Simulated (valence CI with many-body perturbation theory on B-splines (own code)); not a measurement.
Questions on Md XXX

Level of theory: configuration interaction combined with many-body perturbation theory (CI+MBPT): four valence electrons over a frozen Dirac-Fock core [Xe] 4f14, radial functions for each j: 9 s, 9 p, 10 d, 8 f, 5 g, 3 h, 1 i, with the one-electron correlation potential Σ1 (screened to all orders), the two-electron term Σ2, the three-electron term Σ3, Breit, model QED; selected single and double excitations, second order for the rest (own B-spline code, finite nucleus).

No measured spectrum was set against this ion. As an estimate, large intervals hold to a few tenths of a per cent, small ones and those within an open d or f shell to about a per cent. Only levels of the ground parity were solved; by the run's estimate the other parity begins above the list, which can be wrong where configurations are misplaced.

Levels are named by their leading jj configuration (3d3/2^4 stands for four electrons in 3d with j = 3/2), which in mixed levels can hold well under half, so a name can repeat and another be missing.

Rates and lifetimes use the calculated energies. Strong lines usually hold to 10 to 20 %, long lifetimes can be off by a factor of two.

(1) What is the ground level?

(2) What is the ionisation energy?

(3) Name the longest-lived excited levels whose lifetime is computed, and their main decay.

(4) How well does LS coupling describe the low levels?

Results:

(1) (5d3/2^4) J=0, composition 60 % 5d⁴ ³P + 26 % 5d⁴ ⁵D + 14 % 5d⁴ ¹S.

(2) 886.37 eV; NIST lists 885 ± 4 eV (theoretical).

(3) (5d3/2^3 5d5/2) J=3 at 182220 cm⁻¹ lives 70.1 ms, mostly by M1 to (5d3/2^3 5d5/2) J=4. The lifetime of (5d3/2^3 5d5/2) J=4 is too uncertain to give, and may be longer.

(4) Among the lowest 20 levels the leading LS term, summed over configurations, holds 48 % on average. For single configurations the figures are 48 % in LS and 97 % in jj coupling. Terms mix most in the J = 4 level at 171130 cm⁻¹, where the leading one holds 28 %.

Timing: the run behind this took 1.9 min on one thread of Intel Xeon 6975P-C (Granite Rapids). The host was shared, so the time is rough.
